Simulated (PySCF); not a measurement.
Intended: C₂H₆SZn, singlet, at a GFN2-xTB geometry (such geometries of metal compounds can be far from the true shape), PySCF with HF/def2-SV(P).

PySCF was given this input:
```python
from pyscf import gto, scf

mol = gto.Mole()
mol.atom = '''
Zn
C  1 2.045193
C  2 1.522767 1 106.153079
H  2 1.087148 3 110.163048 1 121.060887
H  2 1.087522 4 107.804859 3 -120.182248
H  3 1.090087 2 111.505018 4 -179.425224
H  3 1.089832 6 108.414267 2 123.088101
H  3 1.091593 3 107.687020 6 -116.218113
S  1 2.301714 2 144.742361 4 -124.086188
H  9 1.319882 1 99.301264 2 179.874403
'''
mol.basis = 'def2-sv(p)'
mol.verbose = 3
mol.build()

mf = scf.RHF(mol)
mf.kernel()
```

It wrote (shortened):

```
site-packages/pyscf/lib/linalg_helper.py:1407: UserWarning: site-packages/pyscf/scf/addons.py:379: matrix a is not strictly positive definite
  warnings.warn('%s:%s: matrix a is not strictly positive definite' %
Traceback (most recent call last):
  File "site-packages/pyscf/lib/linalg_helper.py", line 1401, in cho_solve
  File "site-packages/scipy/linalg/_basic.py", line 300, in solve
  File "site-packages/scipy/linalg/_basic.py", line 84, in _format_emit_errors_warnings
numpy.linalg.LinAlgError: A singular matrix detected: slice(s) [0] are singular.

During handling of the above exception, another exception occurred:

Traceback (most recent call last):
  File "input.py", line 21, in <module>
  File "<string>", line 2, in kernel
  File "site-packages/pyscf/scf/hf.py", line 2099, in scf
  File "site-packages/pyscf/scf/hf.py", line 127, in kernel
  File "site-packages/pyscf/scf/hf.py", line 2491, in get_init_guess
  File "site-packages/pyscf/scf/hf.py", line 2047, in get_init_guess
  File "site-packages/pyscf/scf/hf.py", line 1948, in init_guess_by_minao
  File "site-packages/pyscf/scf/hf.py", line 483, in init_guess_by_minao
  File "site-packages/pyscf/scf/addons.py", line 379, in project_mo_nr2nr
  File "site-packages/pyscf/lib/linalg_helper.py", line 1409, in cho_solve
  File "site-packages/scipy/linalg/_basic.py", line 300, in solve
  File "site-packages/scipy/linalg/_basic.py", line 84, in _format_emit_errors_warnings
numpy.linalg.LinAlgError: A singular matrix detected: slice(s) [0] are singular.
```

What went wrong, and how is it mended?

Row 8 names one atom for both the bond and the angle. The run stops with an error: `numpy.linalg.LinAlgError: A singular matrix detected: slice(s) [0] are singular.`. Mend: name two different atoms.
```diff
 H  3 1.089832 6 108.414267 2 123.088101
-H  3 1.091593 3 107.687020 6 -116.218113
+H  3 1.091593 7 107.687020 6 -116.218113
 S  1 2.301714 2 144.742361 4 -124.086188
```
The mended run converges to -2254.12930 Eh.
